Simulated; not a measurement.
All-electron atom: Rf I in [Rn] 5f13.5 6d2 7s2 7p0.5 (fractional occupations, a model configuration).

All-electron calculation, Dirac Kohn-Sham, LDA (Slater exchange, Perdew-Wang correlation), spin-unpolarised, spherical densities, point nucleus; open shells fill j = l - 1/2 first. Program: a radial shooting solver on a logarithmic mesh with Libxc functionals.

Energy parts (hartree):
part                        energy
total                  -38759.8367
kinetic                 51992.3411
electron-nucleus      -104307.0167
Hartree                 14142.4621
exchange-correlation     -587.6233

Orbitals (lengths in bohr, moments of r in powers of bohr; <r^-3> diverges for s and p1/2; r(90%) holds 90 % of the orbital's charge):
orbital  occ.  eigenvalue (hartree)       <r^4>  r(90%)  <r^-3>   <1/r>
1s1/2       2             -5794.430   9.774e-08  0.0211       -   158.2
2s1/2       2             -1136.909  0.00001237  0.0739       -   41.20
2p1/2       2             -1099.648   6.787e-06  0.0632       -   40.96
2p3/2       4             -834.9509  0.00001647  0.0792   55660   26.30
3s1/2       2             -297.7937   0.0004418   0.180       -   14.66
3p1/2       2             -281.0413   0.0003663   0.172       -   14.51
3p3/2       4             -218.1137   0.0006955   0.202   14590   10.60
3d3/2       4             -193.2672   0.0004258   0.179    2630   10.51
3d5/2       6             -181.6078   0.0005054   0.187    1863   9.846
4s1/2       2             -81.20141    0.008492   0.374       -   6.265
4p1/2       2             -73.43584    0.008397   0.374       -   6.136
4p3/2       4             -56.04390     0.01474   0.430    4114   4.798
4d3/2       4             -44.25509     0.01442   0.429   715.1   4.630
4d5/2       6             -41.25582     0.01664   0.445   490.2   4.394
4f5/2       6             -25.71088     0.01472   0.433   129.6   4.167
4f7/2       8             -24.85837     0.01574   0.440   119.0   4.079
5s1/2       2             -19.35546      0.1323   0.739       -   2.866
5p1/2       2             -16.08385      0.1504   0.765       -   2.746
5p3/2       4             -11.39012      0.2683   0.883    1102   2.226
5d3/2       4              -6.72382      0.3931   0.974   167.0   2.011
5d5/2       6              -6.03998      0.4632    1.01   111.8   1.913
5f5/2       6              -0.80449       2.037    1.44   17.85   1.439
5f7/2     7.5              -0.69256       2.375    1.49   15.88   1.395
6s1/2       2              -2.93437       2.989    1.61       -   1.203
6p1/2       2              -1.91445       4.613    1.80       -   1.077
6p3/2       4              -1.14132       10.51    2.21   166.1  0.8501
6d3/2       2              -0.14213       111.9    3.94   10.07  0.5295
6d5/2       0              -0.10403       177.1    4.42   5.840  0.4800
7s1/2       2              -0.24277       206.5    4.68       -  0.3981
7p1/2     0.5              -0.08967       745.5    6.44       -  0.2962
7p3/2       0              -0.04595        2131    8.35   8.803  0.2275

The highest occupied level is 7p1/2 at -2.440 eV. The configuration is held as typed, so some empty levels lie below it. The density falls to 0.001 e/bohr^3 at r = 5.01 bohr. Summed over all electrons, <r^2> = 90.98 bohr^2, which gives a Langevin (diamagnetic) susceptibility term of -72.1 x 10^-6 cm^3/mol.

Time and hardware: the run behind this took 0.24 s of wall time on one thread (processor not recorded).
